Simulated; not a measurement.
A set of 12 reactions (hydrolysis), with CCSD(T)/CBS values in kJ/mol:

| reaction | ΔE |
| --- | --- |
| `C[Si](F)(F)Cl` + H₂O → `C[Si](O)(F)Cl` + H–F | 36.0 |
| `C[SiH]1CN1` + H₂O → `O[SiH]1CN1` + CH₄ | -106.9 |
| `C[CH2][Cd][F]` + H₂O → `C[CH2][Cd][OH]` + H–F | 39.7 |
| `[SH][Al]([SH])[Cl]` + H₂O → `[OH][Al]([SH])[Cl]` + H₂S | -20.8 |
| `OB(Cl)Cl` + H₂O → `OB(O)Cl` + HCl | -46.0 |
| `BC[SiH](C)Cl` + H₂O → `BCO` + `C[SiH2]Cl` | 127.8 |
| `O[SiH](F)S[SiH2]Cl` + H₂O → `O[SiH](O)S[SiH2]Cl` + H–F | 40.5 |
| `O[Si@H](F)C[Si@H](O)F` + H₂O → `O[SiH](O)C[SiH](O)F` + H–F | 36.2 |
| `[OH][Ta]([OH])([F])=[S]` + H₂O → `[OH][Ta]([OH])([OH])=[S]` + H–F | 29.3 |
| `CCCCCC1CCCC1` + H₂O → `OC1CCCC1` + `CCCCC` | 42.8 |
| `N#C[SiH]1CS1` + H₂O → `O[SiH]1CS1` + `C#N` | -65.4 |
| `O[SiH](F)[SiH2]Br` + H₂O → `O[SiH](O)F` + `[SiH3]Br` | -128.9 |

Program: an electronic-structure code. Geometries: PBE0-D4/def2-TZVP. ΔE: electronic, gas phase. CCSD(T)/CBS is the MP2 limit (def2-TZVPP, def2-QZVPP) plus CCSD(T) − MP2 in def2-TZVPP, frozen cores. This one scheme is used for every species. Functionals use def2-TZVPP. B3LYP here is the variant with VWN-RPA as its local correlation; programs differ in this. Elements past krypton have def2 core potentials. For Br, Cd, Ta outer-core shells are correlated without core-valence functions, which leaves a few kJ/mol of doubt a bond. Scalar relativity is left out up to krypton. One conformer a species, not always the lowest. Close contacts that the SMILES don't draw, and that count in the energies: O···B 1.68 Å in `BCO`.

(1) Give the mean, mean absolute and largest difference (level minus CCSD(T)/CBS, kJ/mol) for: PBE0-D4, B3LYP-D4, ωB97M-V, B2PLYP, PBE0, B3LYP, HF/def2-TZVPP, MP2/def2-TZVPP, SCS-MP2/def2-TZVPP, CCSD(T)/def2-TZVPP, MP2/def2-QZVPP, SCS-MP2/def2-QZVPP, HF/CBS(def2), MP2/CBS(def2). (Best estimate.)

The largest T1 diagnostic in the set is 0.020, for `[OH][Ta]([OH])([F])=[S]` (customary mark 0.02).

CCSD(T)/CBS is a level of theory with its own doubt, and the functionals carry their triple-zeta basis error, so these figures describe this set and don't rank the functionals.

## Answers

(1) The program gave:
```tsv
level	mean	mean absolute	largest
PBE0-D4	1.0	5.1	14.4
B3LYP-D4	-1.7	4.6	-13.4
ωB97M-V	-2.4	4.5	-9.5
B2PLYP	-4.1	6.6	-16.6
PBE0	-0.7	5.2	-18.2
B3LYP	-4.4	9.6	-27.9
HF/def2-TZVPP	-7.1	14.3	-33.4
MP2/def2-TZVPP	-2.5	3.7	-10.1
SCS-MP2/def2-TZVPP	-3.9	4.0	-13.9
CCSD(T)/def2-TZVPP	-2.9	2.9	-8.0
MP2/def2-QZVPP	-0.6	3.4	-7.7
SCS-MP2/def2-QZVPP	-2.1	2.8	-11.6
HF/CBS(def2)	-6.5	15.3	-34.7
MP2/CBS(def2)	0.5	3.8	8.7
```

Wall times of runs on species here (2 to 30 atoms): PBE0-D4/def2-TZVPP single point (33 runs), 0.15 to 15 s each on 2 to 5 threads, plus one NVIDIA H100 GPU for 6 of the runs; B97M-V/def2-TZVPP single point (28 runs), 0.45 to 29 s each on 2 to 4 threads, plus one NVIDIA H100 GPU for 2 of the runs; MP2/def2-QZVPP single point (24 runs), 4.8 s to 1.7 min each on 2 to 5 threads, plus one NVIDIA H100 GPU for 7 of the runs; PBE0-D4/def2-TZVP vibrational analysis (27 runs), 0.8 s to 4 min each on 2 to 4 threads, plus one NVIDIA H100 GPU for 2 of the runs. They ran on various AMD EPYC, Arm Neoverse and Intel Xeon processors (where recorded). Some hosts and some GPUs were shared with other jobs. The program was a development build.
